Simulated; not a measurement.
Valence configurations of neutral seaborgium (all share [Rn]). All-electron calculation, scalar-relativistic Kohn-Sham, PBE, spin-unpolarised, spherical densities, finite nucleus; Fermi nuclear charge, rms radius 5.97 fm (estimated from 0.836 A^(1/3) + 0.57 fm). Program: a radial shooting solver on a logarithmic mesh with Libxc functionals. Energies are relative to 5f14 6d4 7s2; eigenvalues in eV.

| valence | E (eV) | e(5f) | e(6d) | e(7p) | e(7s) |
|---|---|---|---|---|---|
| 5f14 6d4 7s2 | 0.000 | -29.729 | -3.683 | - | -6.845 |
| 5f14 6d6 | 6.736 | -27.764 | -2.717 | - | - |
| 5f13 6d5 7s2 | 28.399 | -35.133 | -4.527 | - | -7.099 |
| 5f14 6d5 7s1 | 3.269 | -28.650 | -3.137 | - | -6.520 |
| 5f14 6d4 7p2 | 12.260 | -33.488 | -6.758 | -2.753 | - |
| 5f13.5 6d4 7s2 7p0.5 | 15.279 | -34.144 | -5.365 | -1.699 | -7.928 |
| 5f13 6d4 7s2 7p1 | 32.552 | -38.683 | -7.119 | -2.178 | -8.998 |
| 5f11 6d7 7s2 | 99.017 | -46.091 | -6.204 | - | -7.486 |
| 5f14 6d4 7s1 7p1 | 5.905 | -31.697 | -5.325 | -2.042 | -8.191 |
| 5f13 6d7 | 34.087 | -32.777 | -3.265 | - | - |

NIST lists [Rn] 5f14 6d4 7s2 as the ground configuration; this level of theory agrees among the configurations tried. The energies are those of spherical spin-averaged densities, not of single terms.

Time and hardware: 10 timed runs behind this took 0.19 to 0.22 s of wall time each (median 0.21 s), on one thread (processor not recorded).
